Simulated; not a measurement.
Reaction (cleavage of the Si–B bond): `CB(Cl)B[SiH3]` + `CN[SiH3]` → `CN([SiH3])[SiH3]` + `BB(C)Cl`

Program: an electronic-structure code. Geometries: PBE0-D4/def2-TZVP. ΔE: electronic, gas phase. CCSD(T)/CBS adds triple-zeta CCSD(T) − MP2 to the extrapolated MP2 energy (def2 sets, frozen cores). DFT in def2-TZVPP. One conformer a species, not always the lowest.

`CB(Cl)B[SiH3]`:

Z-matrix (Å, degrees):
```
C
B 1 1.554
H 1 1.099 2 107.4
H 1 1.091 2 113.8 3 -118.5
H 1 1.093 2 112.2 3 116.4
Cl 2 1.783 1 118.9 3 -77.8
B 2 1.645 1 133.2 3 97.7
Si 7 2.013 2 121.9 1 -86.2
H 7 1.199 2 121.2 1 96.0
H 8 1.494 7 105.4 2 105.8
H 8 1.488 7 112.7 2 -136.7
H 8 1.488 7 114.1 2 -12.3
```

`CN[SiH3]`:

Cartesian coordinates in Å:
```
C -0.806 1.080 0.370
N -0.571 -0.207 -0.249
Si 0.951 -0.999 -0.210
H -1.862 1.201 0.628
H -0.241 1.144 1.305
H -0.507 1.933 -0.253
H -1.174 -0.394 -1.033
H 1.378 -1.138 1.209
H 2.059 -0.291 -0.923
H 0.774 -2.331 -0.844
```

`CN([SiH3])[SiH3]`:

Cartesian coordinates in Å:
```
C 0.880 0.788 0.932
N 0.065 -0.036 0.043
Si 0.517 -0.067 -1.622
Si -1.375 -0.713 0.710
H 0.847 0.404 1.957
H 1.930 0.775 0.621
H 0.549 1.833 0.954
H -0.349 -1.042 -2.329
H 1.949 -0.461 -1.740
H 0.380 1.268 -2.272
H -1.038 -1.481 1.941
H -1.993 -1.602 -0.303
H -2.361 0.333 1.108
```

`BB(C)Cl`:

```xyz
9

B    -0.133   -0.157    1.621
B    -0.133    0.409    0.063
C     0.175   -0.306   -1.284
Cl   -0.508    2.147    0.035
H    -1.138   -0.554    2.140
H     0.853   -0.137    2.302
H    -0.404    0.099   -2.118
H     1.232   -0.111   -1.514
H     0.055   -1.390   -1.244
```

(1) Is it downhill or uphill in electronic energy at CCSD(T)/CBS, and by how much? (Estimate.)

(2) What do these levels give: PBE-D4, PBE, PBE0, SCS-MP2/def2-TZVPP, CCSD(T)/def2-TZVPP, CCSD/CBS(def2)? (Best estimate.)

Largest T1 diagnostic among the species: 0.013.

Results:

(1) The calculation gave: Downhill: ΔE = -14.2 kcal/mol.

(2) The program gave: PBE-D4 -9.3, PBE -8.5, PBE0 -10.3, SCS-MP2/def2-TZVPP -16.5, CCSD(T)/def2-TZVPP -14.2, CCSD/CBS(def2) -14.5 kcal/mol.

The D4 term adds −1.3 kcal/mol with B3LYP and −0.6 kcal/mol with PBE0; it sums over pairs of atoms, weighted by their polarisabilities, and B3LYP, whose exchange is more repulsive, gets the larger term. From PBE to PBE0 (25 % exact exchange), in def2-TZVPP and without D4, ΔE moves by −1.8 kcal/mol.

B3LYP here is the variant with VWN-RPA as its local correlation; programs differ in this.

Wall-clock times of runs on species here (9 to 13 atoms): PBE-D4/def2-TZVPP single point (4 runs), 2 to 4.6 s each; PBE0-D4/def2-TZVPP single point (4 runs), 2.6 to 5.5 s each; PBE0-D4/def2-TZVP relaxation (4 runs), 27 to 60 s each; CCSD(T)/def2-TZVPP single point (4 runs), 53 s to 1.7 min each; PBE0-D4/def2-TZVP vibrational analysis (3 runs), 2.2 to 2.8 min each. They ran on 2 to 4 threads of Arm Neoverse V1 or Intel Xeon Platinum 8488C (where recorded). Some hosts were shared, and the program was a development build.
